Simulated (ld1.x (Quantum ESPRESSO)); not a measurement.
# Logarithmic derivatives: Am, PAW

```
Element                 : americium
Generator               : ld1.x (Quantum ESPRESSO) 7.5
Type                    : PAW
Functional              : PBE
Relativity              : scalar-relativistic
Frozen core             : [Xe] 4f14 5d10
Valence charge          : 17
Reference configuration : 5f7 6s2 6p6 6d0 7s0 7p0 (charge +2)
Partial waves           : 6s (bound): rcut 1.75, rcutus 2.00 bohr; 7s (bound, empty): rcut 1.75, rcutus 2.00 bohr; 6p (bound): rcut 2.85, rcutus 3.50 bohr; 7p (bound, empty): rcut 2.85, rcutus 3.50 bohr; 6d (bound, empty): rcut 2.65, rcutus 3.10 bohr; 6d channel at -0.3 Ry: rcut 2.65, rcutus 3.10 bohr; 5f (bound): rcut 1.30, rcutus 1.75 bohr; 5f channel at 1.05 Ry: rcut 1.30, rcutus 1.75 bohr
Local potential         : all-electron potential smoothed inside 2.85 bohr (lloc = -2)
Core correction         : Bessel-smoothed model core inside 1.45 bohr
Augmentation charge     : BESSEL, radius 1.00 bohr
```

The phase is arctan(r·u′/u) with u = r·R(r), unwrapped; energies in Ry, scanned from -7 to 5 Ry. A pole is an energy at which the radial function vanishes at the test radius. The pseudo phase is shifted by a multiple of π to meet the all-electron one at the reference energy, and phase errors are pseudo minus all-electron; the curves can meet again beyond the range given. Levels narrower than the energy grid can be missing from the lists of poles.

```json
{"channel": "s", "radius (bohr)": "3.82", "reference energy (Ry)": "-1.09", "poles, all-electron": "-4.73, -0.28, 4.14", "poles, pseudo": "-4.73, -0.28, 3.98", "unbroken range about the reference energy with phases within 0.05 rad": "below 1.5", "phase error 1 Ry above the reference energy (rad)": "-0.000"}
{"channel": "p", "radius (bohr)": "3.82", "reference energy (Ry)": "-0.72", "poles, all-electron": "-2.65, 0.83", "poles, pseudo": "-2.65, 0.95", "unbroken range about the reference energy with phases within 0.05 rad": "below 1.9", "phase error 1 Ry above the reference energy (rad)": "+0.011"}
{"channel": "d", "radius (bohr)": "3.82", "reference energy (Ry)": "-0.97", "poles, all-electron": "-0.67, 2.61", "poles, pseudo": "-0.67, 2.72", "unbroken range about the reference energy with phases within 0.05 rad": "below 3.9", "phase error 1 Ry above the reference energy (rad)": "+0.000"}
{"channel": "f", "radius (bohr)": "3.82", "reference energy (Ry)": "-1.18", "poles, all-electron": "-1.16, 1.37", "poles, pseudo": "-1.16, 1.37", "unbroken range about the reference energy with phases within 0.05 rad": "below 2.9", "phase error 1 Ry above the reference energy (rad)": "+0.001"}
```

Phases in the f channel:

```tsv
E (Ry)	all-electron	pseudo
-7.00	1.469	1.469
-6.74	1.466	1.466
-6.48	1.464	1.464
-6.22	1.462	1.462
-5.96	1.459	1.459
-5.70	1.457	1.457
-5.44	1.454	1.454
-5.18	1.451	1.451
-4.92	1.447	1.447
-4.66	1.443	1.443
-4.40	1.439	1.439
-4.14	1.435	1.435
-3.88	1.430	1.430
-3.62	1.424	1.424
-3.36	1.418	1.418
-3.10	1.411	1.411
-2.84	1.402	1.402
-2.58	1.392	1.392
-2.32	1.380	1.380
-2.06	1.365	1.365
-1.80	1.344	1.345
-1.54	1.313	1.313
-1.28	1.204	1.204
-1.02	-1.810	-1.810
-0.76	-1.898	-1.898
-0.50	-2.001	-2.001
-0.24	-2.202	-2.201
0.02	-2.761	-2.758
0.28	-3.848	-3.846
0.54	-4.353	-4.352
0.80	-4.540	-4.540
1.06	-4.638	-4.638
1.32	-4.701	-4.701
1.58	-4.752	-4.752
1.84	-4.800	-4.799
2.10	-4.854	-4.852
2.36	-4.928	-4.924
2.62	-5.062	-5.049
2.88	-5.414	-5.357
3.14	-6.604	-6.415
3.40	-7.378	-7.310
3.66	-7.596	-7.564
3.92	-7.691	-7.670
4.18	-7.745	-7.729
4.44	-7.782	-7.769
4.70	-7.810	-7.797
4.96	-7.833	-7.819
```

Time and hardware: the run behind this took 2.8 s (wall time) on one thread (processor not recorded).
